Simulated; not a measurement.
The input:
Input:
```yaml
crystal:
  periodic: [false, false, false]
  atoms:
    - {symbol: O, position_ang: [1.34790420, -0.49857345, 0.00923664]}
    - {symbol: B, position_ang: [0.12623520, -0.04669287, 0.00086504]}
    - {symbol: O, position_ang: [-0.94645583, -0.91561202, -0.00145748]}
    - {symbol: O, position_ang: [-0.12278728, 1.31111211, -0.00586961]}
    - {symbol: H, position_ang: [-1.81315905, -0.50618699, -0.00774958]}
    - {symbol: H, position_ang: [-1.04730568, 1.56423828, -0.01185202]}
basis:
  gaussian:
    orbitals: def2-SVP
hamiltonian:
  xc: cam_b3lyp
magnetization: {spin_polarized: true, initial_magnetization: 1}
```

### Question
What is the computed number of basis functions (CAM-B3LYP/def2-SVP run with an electronic-structure code)?

### Answer
66

### Question
Give the total energy at the level CAM-B3LYP/def2-SVP.

### Answer
-251.5102 Eh

### Question
Give the <S^2> at the level CAM-B3LYP/def2-SVP.

### Answer
0.752
